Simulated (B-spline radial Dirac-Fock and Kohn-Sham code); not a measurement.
Relativistic shifts of the levels of Fm⁷⁶⁺

System: fermium as Fm⁷⁶⁺, configuration [Ar] 3d6.

Both columns are ΔSCF binding energies of the configuration average from a radial B-spline solver: non-relativistic Hartree-Fock with a point nucleus, and Dirac-Fock with a finite nucleus and the Coulomb interaction alone, averaged over the two j levels with weights 2j+1.

| shell | Hartree-Fock (eV) | Dirac-Fock (eV) | shift (eV) | shift (%) |
| --- | --- | --- | --- | --- |
| 1s | 126016.0 | 149058.0 | +23042.01 | +18.28 |
| 2s | 27051.3 | 33696.0 | +6644.71 | +24.56 |
| 2p | 26433.4 | 28864.4 | +2430.99 | +9.20 |
| 3s | 10720.7 | 12674.7 | +1953.97 | +18.23 |
| 3p | 10437.4 | 11282.8 | +845.41 | +8.10 |
| 3d | 9986.2 | 10097.2 | +111.08 | +1.11 |

Relativity binds 1s, 2s, 2p, 3s, 3p, 3d more strongly, among those listed most of all 2s in relative terms.

Values without a named source are computed, but for edge energies of neutral atoms, which are taken from tables.
